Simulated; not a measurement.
Reaction (formal exchange of groups at the Si–B bond): `BB(C)[SiH2]F` + `CC(F)(F)Cl` → `CC(F)(F)[SiH2]F` + `BB(C)Cl`

Gas-phase electronic energies from the program, PBE0-D4/def2-TZVP geometries. CCSD(T)/CBS is the MP2 limit (def2-TZVPP, def2-QZVPP) plus CCSD(T) − MP2 in def2-TZVPP, frozen cores. Functionals use def2-TZVPP. One conformer a species, not always the lowest.

`BB(C)[SiH2]F`:

Cartesian coordinates in Å:
```
B -1.731 0.462 -0.517
B -0.331 -0.184 -0.030
C 0.042 -1.570 0.594
Si 1.230 1.096 -0.214
F 0.832 2.574 -0.708
H -2.432 1.099 0.221
H -2.064 0.442 -1.671
H -0.588 -2.395 0.254
H 1.092 -1.861 0.520
H -0.171 -1.450 1.668
H 1.929 1.244 1.093
H 2.192 0.542 -1.209
```

`CC(F)(F)Cl`:

Z-matrix (Å, degrees):
```
C
C 1 1.499
H 1 1.088 2 109.7
H 1 1.089 2 109.7 3 -120.5
H 1 1.091 2 108.3 3 119.8
F 2 1.343 1 111.0 3 -179.1
F 2 1.343 1 111.0 3 -60.4
Cl 2 1.781 1 112.0 3 60.2
```

`CC(F)(F)[SiH2]F`:

```xyz
11

C    -1.389    0.388   -0.026
C    -0.190   -0.323    0.528
F    -0.463   -1.667    0.602
F     0.026    0.093    1.825
Si    1.473   -0.080   -0.392
F     1.251   -0.481   -1.923
H    -1.218    1.465   -0.035
H    -2.257    0.167    0.599
H    -1.584    0.051   -1.045
H     1.853    1.350   -0.334
H     2.498   -0.963    0.202
```

`BB(C)Cl`:

Z-matrix (Å, degrees):
```
C
B 1 1.555
H 1 1.093 2 112.7
H 1 1.099 2 106.8 3 116.6
H 1 1.092 2 113.8 3 -125.7
Cl 2 1.778 1 118.5 3 -34.3
B 2 1.658 1 131.1 3 148.0
H 7 1.199 2 121.3 1 -94.1
H 7 1.198 2 121.9 1 89.1
```

```json
{"species": "`BB(C)[SiH2]F`", "B2PLYP energy (Eh)": "-481.17873"}
{"species": "`CC(F)(F)Cl`", "B2PLYP energy (Eh)": "-737.73992"}
{"species": "`CC(F)(F)[SiH2]F`", "B2PLYP energy (Eh)": "-668.12912"}
{"species": "`BB(C)Cl`", "B2PLYP energy (Eh)": "-550.83923"}
```

Task: Work out ΔE.

Result: ΔE = (-668.12912) + (-550.83923) − (-481.17873) − (-737.73992) = -0.04970 Eh = -1.35 eV. CCSD(T)/CBS gives -1.35 eV.

Largest T1 diagnostic among the species: 0.013.

In def2-TZVPP, CCSD(T) changes the Hartree–Fock value by +0.13 eV (the triples alone add +0.02 eV) and MP2 changes it by +0.06 eV. From PBE to PBE0 (25 % exact exchange), in def2-TZVPP and without D4, ΔE moves by −0.06 eV.

Wall times of runs on species here (8 to 12 atoms): PBE0-D4/def2-TZVPP single point (4 runs), 2.1 to 3.5 s each; MP2/def2-QZVPP single point (4 runs), 13 to 26 s each; PBE0-D4/def2-TZVP relaxation (4 runs), 14 to 60 s each; PBE0-D4/def2-TZVP vibrational analysis (2 runs), 76 s to 2.2 min each; CCSD(T)/def2-TZVPP single point (4 runs), 50 s to 5.6 min each. They ran on 2 to 4 threads of Arm Neoverse V1 or Intel Xeon Platinum 8175M. The hosts were shared, so the times are rough. The program was a development build.
